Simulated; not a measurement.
Geometry optimisation, DFT PBE, scalar-relativistic, plane waves, PAW.

Input:

```yaml
crystal:
  lattice:
    - [7.53, 0.0, 0.0]
    - [-3.765, 6.521171, 0.0]
    - [0.0, 0.0, 12.0]
  atoms:
    - { symbol: B, position: [0.0, 0.0, 0.0833333] }
    - { symbol: "N", position: [0.2222222, 0.1111111, 0.0833333] }
    - { symbol: B, position: [0.0, 0.3333333, 0.0833333] }
    - { symbol: "N", position: [0.2222222, 0.4444444, 0.0833333] }
    - { symbol: B, position: [0.0, 0.6666667, 0.0833333] }
    - { symbol: "N", position: [0.2222222, 0.7777778, 0.0833333] }
    - { symbol: B, position: [0.3333333, 0.0, 0.0833333] }
    - { symbol: "N", position: [0.5555556, 0.1111111, 0.0833333] }
    - { symbol: B, position: [0.3333333, 0.3333333, 0.0833333] }
    - { symbol: "N", position: [0.5555556, 0.4444444, 0.0833333] }
    - { symbol: B, position: [0.3333333, 0.6666667, 0.0833333] }
    - { symbol: "N", position: [0.5555556, 0.7777778, 0.0833333] }
    - { symbol: B, position: [0.6666667, 0.0, 0.0833333] }
    - { symbol: "N", position: [0.8888889, 0.1111111, 0.0833333] }
    - { symbol: B, position: [0.6666667, 0.3333333, 0.0833333] }
    - { symbol: "N", position: [0.8888889, 0.4444444, 0.0833333] }
    - { symbol: B, position: [0.6666667, 0.6666667, 0.0833333] }
    - { symbol: "N", position: [0.8888889, 0.7777778, 0.0833333] }
    - { symbol: Ti, position: [0.6955758, 0.7376162, 0.2875], spin: 1.0 }
magnetization:
  spin_polarized: true
basis:
  ecutwfc: 420.0
kpoints:
  mp_grid: { grid: [2, 2, 1] }
hamiltonian:
  xc: pbe
scf:
  occupations: { method: gaussian, width: 0.05 }
  lower_state_search: "off"
relax:
  f_tol: 0.03
  max_steps: 60
  adjacent_minimum: "off"
output:
  write_density: true
  write_potential: true
  elf: true
  volumetric_format: npy
```

Launched with:

```bash
$ dft run input.yaml --threads 2 --pin off --max-ram 5120MiB --backend cpu --events-out ev --progress --plain --runs-dir out
```

**Question.** Where does it end, and by what steps?

**Answer.** The forces met the threshold. Limits of this set-up: coarse k mesh, slab without dipole correction. After 6 steps the energy has fallen by 0.294 eV; Ti19 moved furthest, 1.01 Å. Joined: B1–Ti19 (3.26 → 2.50 Å), B13–Ti19 (3.22 → 2.50 Å), N14–Ti19 (3.46 → 2.48 Å).

```json
{"step": "0", "energy less start (eV)": "0.0000", "largest force component (eV/Å)": "0.386", "accepted": "yes"}
{"step": "1", "energy less start (eV)": "-0.0828", "largest force component (eV/Å)": "0.388", "accepted": "yes"}
{"step": "2", "energy less start (eV)": "-0.1588", "largest force component (eV/Å)": "0.295", "accepted": "yes"}
{"step": "3", "energy less start (eV)": "-0.2223", "largest force component (eV/Å)": "0.238", "accepted": "yes"}
{"step": "4", "energy less start (eV)": "-0.2673", "largest force component (eV/Å)": "0.163", "accepted": "yes"}
{"step": "5", "energy less start (eV)": "-0.2925", "largest force component (eV/Å)": "0.043", "accepted": "yes"}
{"step": "6", "energy less start (eV)": "-0.2944", "largest force component (eV/Å)": "0.007", "accepted": "yes"}
```

```xyz
19
Lattice="7.5300 0.0000 0.0000 -3.7650 6.5212 0.0000 0.0000 0.0000 12.0000" Properties=species:S:1:pos:R:3
B 0.013 -0.042 1.037
N 1.261 0.678 0.977
B -1.258 2.131 1.045
N -0.002 2.847 1.033
B -2.505 4.292 1.047
N -1.258 5.021 1.035
B 2.507 -0.048 0.993
N 3.754 0.678 0.977
B 1.255 2.121 0.991
N 2.507 2.837 0.974
B -0.010 4.292 1.046
N 1.253 5.021 1.049
B 5.001 -0.042 1.036
N 6.272 0.673 1.049
B 3.760 2.121 0.991
N 5.017 2.847 1.034
B 2.507 4.277 1.034
N 3.762 5.021 1.050
Ti 2.506 5.735 3.052
```

The run took 63 s on 2 threads of AMD EPYC 7B13 (Zen 3), with other jobs on the host, peak memory 1.1 GiB.
